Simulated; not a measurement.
## Relative stability

The two ends of one reaction step of CH7BF2, closed shell (PBE0-D4/def2-TZVP).

A:

B1  (-1.722, 0.019, 0.233)
C2  (1.168, -0.879, -0.680)
H3  (-2.291, -0.495, -0.681)
H4  (-1.522, -0.481, 1.298)
H5  (0.107, 1.983, 1.003)
F6  (-1.306, 1.272, 0.058)
H7  (1.476, -0.118, 0.035)
F8  (0.877, 2.123, 1.498)
H9  (0.478, -1.579, -0.205)
H10  (2.043, -1.434, -1.017)
H11  (0.693, -0.410, -1.542)
(Å)

B:

```xyz
11
angstrom
B -1.1094 -0.5326 -0.0212
C 0.3968 -0.8278 -0.4009
H -1.8740 -0.2733 -0.9044
H -1.5434 -1.0120 0.9858
H -0.1510 1.6291 0.6709
F -1.0408 1.3093 0.6851
H 1.5772 0.8915 0.0976
F 1.4560 1.7463 0.4588
H 0.4043 -1.8471 -0.8092
H 1.0874 -0.8747 0.4521
H 0.7969 -0.2083 -1.2147
```

Basis: def2-TZVPP; cores frozen in the correlated methods. B3LYP uses VWN-RPA correlation.

Question: Which structure is lower at CCSD(T), and by how much? (To be estimated.)

Answer: The calculation gives: A, by 30.34 kcal/mol (electronic energy, against the other). By their contacts, A is a complex of BH₂F ([BH2][F]) + CH₄ + HF and B is a complex of CH₅B ([BH2][CH3]) + HF + HF.

All methods give the same order:

| method | E(B) − E(A) (kcal/mol) |
| --- | --- |
| SPW92 | 17.94 |
| PBE-D4 | 26.36 |
| BLYP-D4 | 31.01 |
| r2SCAN-D4 | 28.07 |
| B97M-V | 29.88 |
| PBE0-D4 | 27.55 |
| B3LYP-D4 | 31.41 |
| r2SCAN0-D4 | 28.69 |
| BHLYP-D4 | 32.88 |
| CAM-B3LYP-D4 | 30.58 |
| wB97X-V | 29.90 |
| wB97M-V | 28.87 |
| B2PLYP | 31.75 |
| PBE-QIDH | 28.81 |
| RPA on PBE | 31.54 |
| HF | 41.06 |
| MP2 | 29.99 |
| CCSD | 31.71 |
| CCSD(T) | 30.34 |

T1 diagnostic: at most 0.011.

Labels in which every atom is bracketed show which atoms are joined, not bond orders.

For scale, one of the runs: CCSD(T)/def2-TZVPP, 222 basis functions (an equivalent command: `dft run in.yaml --threads 4`). Time: 41 s of wall clock on 4 CPU threads; the host was shared. Peak host memory: 3.8 GiB.
